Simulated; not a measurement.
Species: the rutherfordium ion Rf16+. Configuration: [Xe] 4f14 5d10 5f(5/2: 6, 7/2: 1) 6s1 6p(1/2: 2, 3/2: 0) (not the ground configuration).

Calculated with a radial shooting solver on a logarithmic mesh with Libxc functionals: Dirac Kohn-Sham, PBE, spin-unpolarised, spherical densities, finite nucleus; Fermi nuclear charge, rms radius 5.95 fm (estimated from 0.836 A^(1/3) + 0.57 fm).

Energy parts (hartree):
| part | energy |
|---|---|
| total | -38631.2500 |
| kinetic | 51277.1555 |
| electron-nucleus | -102351.2048 |
| Hartree | 13035.0217 |
| exchange-correlation | -592.2224 |

Orbitals (lengths in bohr, moments of r in powers of bohr; <r^-3> diverges for s and p1/2; r(max) is where P^2 peaks; r(90%) holds 90 % of the orbital's charge):
orbital  occ.  eigenvalue (hartree)  <1/r>  r(90%)  <r^-3>    r(max)  small-component weight
1s1/2       2             -5786.229  155.8  0.0212       -  0.006357                1.71e-01
2s1/2       2             -1144.952  40.68  0.0741       -   0.03978                4.13e-02
2p1/2       2             -1111.527  40.87  0.0632       -   0.02712                4.17e-02
2p3/2       4             -847.2505  26.31  0.0792   55710   0.03777                3.32e-02
3s1/2       2             -308.9102  14.53   0.180       -    0.1133                1.44e-02
3p1/2       2             -293.0511  14.48   0.172       -    0.1039                1.44e-02
3p3/2       4             -230.2381  10.61   0.202   14610    0.1247                1.19e-02
3d3/2       4             -205.3639  10.51   0.179    2631   0.09487                1.18e-02
3d5/2       6             -193.6967  9.848   0.187    1864    0.1002                1.12e-02
4s1/2       2             -92.89742  6.229   0.374       -    0.2509                5.49e-03
4p1/2       2             -85.37295  6.132   0.373       -    0.2456                5.41e-03
4p3/2       4             -67.98612  4.809   0.429    4133    0.2843                4.43e-03
4d3/2       4             -56.17577  4.639   0.428   718.0    0.2706                4.21e-03
4d5/2       6             -53.16335  4.404   0.444   492.4    0.2810                3.99e-03
4f5/2       6             -37.62547  4.178   0.431   130.4    0.2325                3.65e-03
4f7/2       8             -36.76712  4.090   0.438   119.8    0.2369                3.56e-03
5s1/2       2             -30.89912  2.870   0.734       -    0.5049                2.00e-03
5p1/2       2             -27.67628  2.766   0.756       -    0.5125                1.90e-03
5p3/2       4             -22.88451  2.268   0.863    1143    0.5861                1.54e-03
5d3/2       4             -18.10398  2.078   0.932   178.7    0.6115                1.33e-03
5d5/2       6             -17.36674  1.989   0.964   121.4    0.6328                1.26e-03
6s1/2       1             -13.08781  1.395    1.39       -    0.9793                7.00e-04
6p1/2       2             -11.83924  1.321    1.46       -     1.022                6.45e-04
5f5/2       6             -11.73102  1.673    1.13   24.58    0.6916                9.34e-04
5f7/2       1             -11.57299  1.644    1.15   22.49    0.7025                9.10e-04
6p3/2       0             -10.47858  1.137    1.63   333.4     1.155                5.42e-04

The highest occupied level is 5f7/2 at -314.92 eV. The density falls to 0.001 e/bohr^3 at r = 2.10 bohr. Summed over all electrons, <r^2> = 19.58 bohr^2, which gives a Langevin (diamagnetic) susceptibility term of -15.5 x 10^-6 cm^3/mol.

The calculation behind this took 0.26 s of wall time on one thread (processor not recorded).
